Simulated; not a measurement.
# One elementary step

Start structure (CH6AlFS, closed shell), relaxed at PBE0-D4/def2-TZVP:

```xyz
10
angstrom
Al 0.0669 0.5091 0.3392
S 1.5496 1.6869 -0.7489
C -1.4571 -0.2898 -0.5409
F 0.2068 0.4985 1.9879
H 1.5652 -1.3783 0.0946
H 1.1576 -1.6680 0.6573
H 2.2312 1.9794 0.3726
H -2.2863 0.4217 -0.5995
H -1.2153 -0.5922 -1.5631
H -1.8186 -1.1675 0.0009
```

The step: CH₄AlFS ([CH3][Al]([F])[SH]) + H₂ → CH₄AlF ([CH3][AlH][F]) + H₂S (still joined by a long Al–S bond); bonds formed: Al1–H6, S2–H5; bonds broken: H5–H6; bonds weakened to dative contacts: Al1–S2. Basis: def2-TZVPP and def2-QZVPP; cores frozen in the correlated methods. Extrapolation: Hartree–Fock as exp(−7.88 √X), correlation as X^−2.97. Energies below are by CCSD(T) at an estimated basis limit (MP2 extrapolated from triple and quadruple zeta, plus CCSD(T) − MP2 in triple zeta).

What are the electronic barrier and the energy of the step, from the start structure to the end structure? (An estimate is asked for; the value comes from the calculation.)

Computed: Barrier 120.2 kJ/mol; step energy 54.5 kJ/mol (uphill); reverse barrier, their difference, 65.7 kJ/mol. Barrier and step energy count from the start structure, the reverse barrier from the end structure.

The saddle point: One imaginary mode of 918i cm⁻¹.
```json
{"pair": "Al1–H6", "start (Å)": "2.46", "saddle (Å)": "1.70", "end (Å)": "1.59"}
{"pair": "S2–H5", "start (Å)": "3.18", "saddle (Å)": "1.58", "end (Å)": "1.34"}
{"pair": "Al1–S2", "start (Å)": "2.18", "saddle (Å)": "2.41", "end (Å)": "2.56"}
{"pair": "H5–H6", "start (Å)": "0.75", "saddle (Å)": "1.19", "end (Å)": "3.26"}
```

Zero-point energy (harmonic, PBE0-D4): ZPE is 159.1 kJ/mol at the start and 160.4 kJ/mol at the saddle, so the barrier goes from 120.2 to 121.6 kJ/mol.

T1 diagnostic: at most 0.012.

Labels in which every atom is bracketed show which atoms are joined, not bond orders.

For scale, one of the runs: CCSD(T)/def2-TZVPP, 230 basis functions, launched by `dft run in.yaml --threads 4 --pin off --events-out ev --progress --plain --max-ram 9574MiB`. Time: 70 s of wall clock on 4 CPU threads of an Arm Neoverse V2; the host was shared. Peak host memory: 3.8 GiB.
